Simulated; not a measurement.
The numbers below are computed, except where a source is named.
The nuclear charge of the americium ion Am+ is varied continuously with 94 electrons held in [Rn] 5f7 7s1. Level of theory: non-relativistic Kohn-Sham, PBE, spin-polarised, spherical densities, point nucleus; open shells are filled with parallel spins first (spin-orbit coupling, left out, can overturn this in heavy ions); relativity is left out, which matters for an element this heavy (a radial shooting solver on a logarithmic mesh with Libxc functionals). By the Hellmann-Feynman theorem dE/dZ = E(electron-nucleus)/Z, the electronic potential at the nucleus.

Z = 94.5: E (hartree) -27355.5118; E(electron-nucleus)/Z (hartree) -686.881; HOMO 7s; e(HOMO) (eV) -4.949; <r> HOMO (bohr) 4.721
Z = 94.75: E (hartree) -27527.5297; E(electron-nucleus)/Z (hartree) -689.261; HOMO 7s; e(HOMO) (eV) -6.403; <r> HOMO (bohr) 4.477
Z = 95: E (hartree) -27700.1421; E(electron-nucleus)/Z (hartree) -691.638; HOMO 7s; e(HOMO) (eV) -7.948; <r> HOMO (bohr) 4.274
Z = 95.25: E (hartree) -27873.3482; E(electron-nucleus)/Z (hartree) -694.011; HOMO 7s; e(HOMO) (eV) -9.576; <r> HOMO (bohr) 4.101
Z = 95.5: E (hartree) -28047.1472; E(electron-nucleus)/Z (hartree) -696.381; HOMO 7s; e(HOMO) (eV) -11.283; <r> HOMO (bohr) 3.951
Z = 95.75: E (hartree) -28221.5385; E(electron-nucleus)/Z (hartree) -698.749; HOMO 7s; e(HOMO) (eV) -13.063; <r> HOMO (bohr) 3.818
Z = 96: E (hartree) -28396.5214; E(electron-nucleus)/Z (hartree) -701.114; HOMO 7s; e(HOMO) (eV) -14.913; <r> HOMO (bohr) 3.699

The central difference of E at Z = 95 is -691.637 hartree, to compare with the third column; the second derivative is -9.5 hartree.

Timing: 7 timed runs behind this took 0.27 to 0.3 s of wall time each (median 0.29 s), on one thread (processor not recorded).
